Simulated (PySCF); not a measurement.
# A survey of 29Si NMR shifts

- σ from GIAO-PBE0/pcSseg-1
- GFN2-xTB structure
- run in PySCF 2.14.0 with density-fitted response routines
- non-relativistic, a single conformation, no solvent model, equivalent nuclei averaged

Shieldings were converted by a linear fit to measured shifts: 29Si (scatter 8.9 ppm rms, 25.8 ppm with the 6 outliers that the fit left out vs TMS, solution or neat liquid). A few per cent of atoms miss by over 2 rms, more outside the fitted compound classes.

(1) Give the 29Si shifts of `FC(F)(F)[SiH2]C1(Cl)CCC1`, `C#CC#C[Si@@H](CCC)[SiH2]N`, `FC(F)(F)[C@@H](Cl)[C@H]1CC[SiH2]1`, `FCc1c(F)cnn1[SiH3]`, `FC(F)(F)CC1(Cl)C[SiH2]C1`, `CS[Si]([SiH3])([SiH3])S[SiH2]Cl`, `C/C(=C\Cl)[C@@H]([SiH3])C(F)(F)F`.

(2) Order these by 29Si shift, lowest first.
A. C/C(=C/Cl)[C@@H]([SiH3])C(F)(F)F
B. Cc1c(F)cnn1[SiH2]F
C. CN[C@@H](C)[SiH2]C

## Answers

(1) 
| compound | environment | δ (ppm) |
| --- | --- | --- |
| FC(F)(F)[SiH2]C1(Cl)CCC1 | silicon bonded to 2 C, 2 H | -45.3 |
| [CH:1]#[C:2][C:3]#[C:4][Si@@H:5]([CH2:6][CH2:7][CH3:8])[SiH2:9][NH2:10] | Si9: silicon bonded to N, Si, 2 H | -51.3 |
| [CH:1]#[C:2][C:3]#[C:4][Si@@H:5]([CH2:6][CH2:7][CH3:8])[SiH2:9][NH2:10] | Si5: silicon bonded to 2 C, Si, H | -56.4 |
| FC(F)(F)[C@@H](Cl)[C@H]1CC[SiH2]1 | silicon bonded to 2 C, 2 H, in a 4-membered ring | -34.6 |
| FCc1c(F)cnn1[SiH3] | silicon bonded to N, 3 H | -40.9 |
| FC(F)(F)CC1(Cl)C[SiH2]C1 | silicon bonded to 2 C, 2 H, in a 4-membered ring | -43.9 |
| [CH3:1][S:2][Si:3]([SiH3:4])([SiH3:5])[S:6][SiH2:7][Cl:8] | Si3: silicon bonded to 2 S, 2 Si | -1.5 |
| [CH3:1][S:2][Si:3]([SiH3:4])([SiH3:5])[S:6][SiH2:7][Cl:8] | Si7: silicon bonded to Cl, S, 2 H | -15.2 |
| [CH3:1][S:2][Si:3]([SiH3:4])([SiH3:5])[S:6][SiH2:7][Cl:8] | Si4/5: silicon bonded to Si, 3 H (×2) | -85.4 |
| C/C(=C\Cl)[C@@H]([SiH3])C(F)(F)F | silicon bonded to C, 3 H | -58.2 |

(2) A (-64.5 ppm, silicon bonded to C, 3 H), C (-38.6 ppm, silicon bonded to 2 C, 2 H), B (-17.9 ppm, silicon bonded to F, N, 2 H).

Timing: 10 timed runs behind this (PBE0/pcSseg-1 NMR shielding; inputs of 15 to 23 atoms) took 44 s to 2.5 min of wall time each (median 92 s), on one thread of Arm Neoverse N1. The hosts were shared with other jobs.
